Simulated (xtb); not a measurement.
xtb input (GFN2-xTB):

```bash
xtb mol.xyz --gfn 2 --sp --chrg 0 --uhf 0
```
mol.xyz:
```
3

F     -1.02012856    -0.25279695     0.03047619
C     -0.03126398     0.59606588     0.00107136
F      1.04097121    -0.14458031    -0.03119043
```

Output:

```
           -------------------------------------------------
          |                Calculation Setup                |
           -------------------------------------------------

           -------------------------------------------------
          |                 G F N 2 - x T B                 |
           -------------------------------------------------

        Reference                      10.1021/acs.jctc.8b01176
      * Hamiltonian:
        H0-scaling (s, p, d)           1.850000    2.230000    2.230000
        zeta-weighting                 0.500000
      * Dispersion:
        s8                             2.700000
        a1                             0.520000
        a2                             5.000000
        s9                             5.000000
      * Repulsion:
        kExp                           1.500000    1.000000
        rExp                           1.000000
      * Coulomb:
        alpha                          2.000000
        third order                    shell-resolved
        anisotropic                    true
        a3                             3.000000
        a5                             4.000000
        cn-shift                       1.200000
        cn-exp                         4.000000
        max-rad                        5.000000

          ...................................................
          :                      SETUP                      :
          :.................................................:
          :  # basis functions                  12          :
          :  # atomic orbitals                  12          :
          :  # shells                            6          :
          :  # electrons                        18          :
          :  max. iterations                   250          :
          :  Hamiltonian                  GFN2-xTB          :
          :  restarted?                      false          :
          :  GBSA solvation                  false          :
          :  PC potential                    false          :
          :  electronic temp.          300.0000000     K    :
          :  accuracy                    1.0000000          :
          :  -> integral cutoff          0.2500000E+02      :
          :  -> integral neglect         0.1000000E-07      :
          :  -> SCF convergence          0.1000000E-05 Eh   :
          :  -> wf. convergence          0.1000000E-03 e    :
          :  Broyden damping             0.4000000          :
          :  net charge                          0          :
          :  unpaired electrons                  0          :
          ...................................................

 iter      E             dE          RMSdq      gap      omega  full diag
   1    -11.5114172 -0.115114E+02  0.858E+00    2.70       0.0  T
   2    -11.5142464 -0.282919E-02  0.476E+00    2.58       1.0  T
   3    -11.5142170  0.294196E-04  0.939E-01    2.60       1.0  T
   4    -11.5145644 -0.347386E-03  0.174E-01    2.59       1.0  T
   5    -11.5144455  0.118907E-03  0.228E-01    2.62       1.0  T
   6    -11.5145842 -0.138698E-03  0.202E-02    2.60       2.9  T
   7    -11.5145853 -0.114495E-05  0.339E-03    2.61      17.1  T
   8    -11.5145853 -0.119462E-07  0.117E-04    2.61     492.4  T
   9    -11.5145853 -0.781242E-11  0.171E-05    2.61    3373.8  T

   *** convergence criteria satisfied after 9 iterations ***

         #    Occupation            Energy/Eh            Energy/eV
      -------------------------------------------------------------
         1        2.0000           -0.9013198             -24.5262
       ...           ...                  ...                  ...
         3        2.0000           -0.6690487             -18.2057
         4        2.0000           -0.6243048             -16.9882
         5        2.0000           -0.6156770             -16.7534
         6        2.0000           -0.6036817             -16.4270
         7        2.0000           -0.5668321             -15.4243
         8        2.0000           -0.5537957             -15.0695
         9        2.0000           -0.4626778             -12.5901 (HOMO)
        10                         -0.3669244              -9.9845 (LUMO)
        11                          0.0991097               2.6969
        12                          0.1897872               5.1644
      -------------------------------------------------------------
                  HL-Gap            0.0957535 Eh            2.6056 eV
             Fermi-level           -0.4148011 Eh          -11.2873 eV

 SCC (total)                   0 d,  0 h,  0 min,  0.002 sec
 SCC setup                      ...        0 min,  0.000 sec (  4.765%)
 Dispersion                     ...        0 min,  0.000 sec (  1.987%)
 classical contributions        ...        0 min,  0.000 sec (  1.065%)
 integral evaluation            ...        0 min,  0.000 sec ( 13.660%)
 iterations                     ...        0 min,  0.001 sec ( 56.254%)
 molecular gradient             ...        0 min,  0.000 sec ( 15.501%)
 printout                       ...        0 min,  0.000 sec (  6.109%)

         :::::::::::::::::::::::::::::::::::::::::::::::::::::
         ::                     SUMMARY                     ::
         :::::::::::::::::::::::::::::::::::::::::::::::::::::
         :: total energy             -11.485487450578 Eh    ::
         :: gradient norm              0.006058691355 Eh/a0 ::
         :: HOMO-LUMO gap              2.605584328807 eV    ::
         ::.................................................::
         :: SCC energy               -11.514585308414 Eh    ::
         :: -> isotropic ES            0.006979426805 Eh    ::
         :: -> anisotropic ES          0.002155987479 Eh    ::
         :: -> anisotropic XC         -0.005645240054 Eh    ::
         :: -> dispersion             -0.000534182276 Eh    ::
         :: repulsion energy           0.029097857836 Eh    ::
         :: add. restraining           0.000000000000 Eh    ::
         :: total charge               0.000000000000 e     ::
         :::::::::::::::::::::::::::::::::::::::::::::::::::::

           -------------------------------------------------
          |                Property Printout                |
           -------------------------------------------------

    * Orbital Energies and Occupations

         #    Occupation            Energy/Eh            Energy/eV
      -------------------------------------------------------------
         1        2.0000           -0.9013198             -24.5262
         2        2.0000           -0.8855938             -24.0982
         3        2.0000           -0.6690487             -18.2057
         4        2.0000           -0.6243048             -16.9882
         5        2.0000           -0.6156770             -16.7534
         6        2.0000           -0.6036817             -16.4270
         7        2.0000           -0.5668321             -15.4243
         8        2.0000           -0.5537957             -15.0695
         9        2.0000           -0.4626778             -12.5901 (HOMO)
        10                         -0.3669244              -9.9845 (LUMO)
        11                          0.0991097               2.6969
        12                          0.1897872               5.1644
      -------------------------------------------------------------
                  HL-Gap            0.0957535 Eh            2.6056 eV
             Fermi-level           -0.4148011 Eh          -11.2873 eV

     #   Z          covCN         q      C6AA      α(0)
     1   9 F        0.797    -0.074    10.009     3.737
     2   6 C        1.569     0.147    28.729     8.762
     3   9 F        0.797    -0.074    10.009     3.737

 Mol. C6AA /au·bohr⁶  :        133.702472
Note: The following floating-point exceptions are signalling: IEEE_DENORMAL
normal termination of xtb
 Mol. C8AA /au·bohr⁸  :       2960.570526
 Mol. α(0) /au        :         16.236599

Wiberg/Mayer (AO) data.
largest (>0.10) Wiberg bond orders for each atom

 ---------------------------------------------------------------------------
     #   Z sym  total        # sym  WBO       # sym  WBO       # sym  WBO
 ---------------------------------------------------------------------------
     1   9 F    1.374 --     2 C    1.271     3 F    0.103
     2   6 C    2.543 --     3 F    1.271     1 F    1.271
     3   9 F    1.374 --     2 C    1.271     1 F    0.103
 ---------------------------------------------------------------------------

Topologies differ in total number of bonds
Writing topology from bond orders to xtbtopo.mol

molecular dipole:
                 x           y           z       tot (Debye)
 q only:       -0.012       0.221       0.000
   full:        0.008      -0.153      -0.000       0.388
molecular quadrupole (traceless):
                xx          xy          yy          xz          yz          zz
 q only:       -0.640      -0.057       0.444       0.025       0.002       0.196
  q+dip:       -1.120      -0.036      -0.445       0.080       0.001       1.565
   full:       -1.169       0.003      -1.223       0.107      -0.001       2.392

           -------------------------------------------------
          | TOTAL ENERGY              -11.485487450578 Eh   |
          | GRADIENT NORM               0.006058691355 Eh/α |
          | HOMO-LUMO GAP               2.605584328807 eV   |
           -------------------------------------------------

------------------------------------------------------------------------
------------------------------------------------------------------------
 total:
 SCF:
```
